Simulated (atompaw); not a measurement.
**Pseudopotential generation for ytterbium (Yb): PAW (atompaw), LDA (PW92), scalar-relativistic.**

```
Element                 : ytterbium (Yb)
Generator               : atompaw 4.2.0.5
Type                    : PAW
Functional              : LDA (PW92)
Relativity              : scalar-relativistic
Frozen core             : [Kr] 4d10
Valence charge          : 24
Reference configuration : 4f14 5s2 5p6 5d1 6s1 6p0
Partial waves           : 5s (bound): rc 2.10 bohr; 6s (bound): rc 1.90 bohr; 5p (bound): rc 1.80 bohr; 6p (bound, empty): rc 3.00 bohr; 5d (bound): rc 3.00 bohr; 5d channel at 1.8 Ry: rc 3.00 bohr; 4f (bound): rc 0.85 bohr; 4f channel at 0.6 Ry: rc 0.85 bohr
Local potential         : bessel scheme, radius 2.65 bohr
Core correction         : smooth core density matched at 2.55 bohr
Augmentation charge     : sinc compensation charge, radius 2.60 bohr; PAW radius 3.00 bohr; waves and projectors: custom rrkj gramschmidtortho
```

All-electron outer shells of the reference configuration (LDA (PW92), scalar-relativistic, ld1.x):

```csv
shell,level (eV),outermost node (bohr),outermost maximum (bohr)
4p,-337.31,0.26,0.48
4d,-177.48,0.24,0.49
5s,-54.71,0.58,1.07
5p,-27.24,0.62,1.24
6s,-4.11,1.47,3.24
4f,-2.92,–,0.49
6p,-1.31,1.82,4.78
5d,-0.82,0.70,2.20
```

Results:

```json
{"Cutoffs needed": "300 Ry and over 300 Ry (the cutoffs (Ry, on a coarse ladder) from which the occupation-weighted sum of valence levels, in a spherical-Bessel basis at the reference potential, stays within 10 and 1 mRy of its value at 400 Ry)", "Ghost test": "no extra level below or beside the all-electron valence levels (s, p, d, f tested) (spherical-Bessel basis up to 400 Ry, 20 bohr box)", "Lowest eigenvalue of the overlap operator": "0.17 (s channel)", "Overlap eigenvalues printed by atompaw (projector basis)": "0.248, 0.473, 0.872, 1.56, 5.9, 7.3, 26.6, 374", "Share of each valence orbital outside the PAW sphere": "5s 0 %, 6s 72 %, 5p 1 %, 6p 94 %, 5d 60 %, 4f 1 %"}
```

Generation and tests took about 39 s on one core of a shared server CPU.
